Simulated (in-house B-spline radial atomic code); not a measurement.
# RPA and G0W0 on CAM-B3LYP: Mt²⁺

Configuration [Rn] 5f14 6d5 7s2, highest spin, mean-field start CAM-B3LYP. Computed with an all-electron radial atomic-structure program (B-spline basis): all electrons, scalar-relativistic (spin-free one-electron X2C), finite nucleus, each spin shell either full or empty, empty states to l = 9 with an (l + 1/2)⁻⁴ tail; G0W0 by contour deformation at full frequency.

The configuration is carried over from the isoelectronic series.

Without the two-electron picture change, the correlation of inner shells comes somewhat too large for so heavy an element.

Command:
```bash
python run_gw.py task.json out
```
Settings (radii: box in bohr, nucleus in fm):
```
Z                        109
electrons                107
configuration            [Rn] 5f14 6d5 7s2
hamiltonian              x2c
method                   camb3lyp
lmax                     9
rms_radius               6.01962
spin_polarised           True
box_radius               17.55
intervals                68
ion_configuration        [Rn] 5f14 6d5 7s1
```

Time taken, with all properties: 52 s on 1 thread of Arm Neoverse N1 (shared host).

Energies (hartree):

```csv
term,value
mean-field total,-43685.77320
Hartree-Fock functional on these orbitals,-43670.09126
direct second order,-11.609
second-order exchange,2.7961
SOSEX correction,2.652
```

Task: What is the RPA correlation energy, and what remains with SOSEX?

Result: RPA gives -10.264 hartree (-2.61 eV per electron); RPA + SOSEX gives -7.612, and the second-order doubles -8.8134 hartree (no singles). RPA lacks exchange-type terms and so overcorrelates at short range.

Quasi-particle levels (eV):

```
  level  occupied  mean field  Σx - vxc     Σc  QP weight     G0W0
7s down       yes     -26.477      0.51      ?          ?        ?
  7s up       yes     -28.725     -1.37  -1.09      0.891   -31.19
6d down        no     -20.825      5.10  -3.48      0.911  -19.205
```

G0W0 = mean field + (Σx - vxc) + Σc, with Σc (partial-wave tail included) taken at the quasi-particle energy. Only the outer levels were computed. Levels of low weight are left out.

Task: Where does G0W0 put 7s down?

Result: At -28.282 eV, with Σc = -2.31 eV and a quasi-particle weight of 0.950.

Task: What does it cost to remove one electron (to [Rn] 5f14 6d5 7s1) by differences of total energies, each species on its own start (correlation terms add to the Hartree-Fock functional)?

Result: CAM-B3LYP 28.374 eV, Hartree-Fock functional 25.550 eV, + RPA 27.975 eV, + RPA + SOSEX 27.572 eV, + second order 28.876 eV.
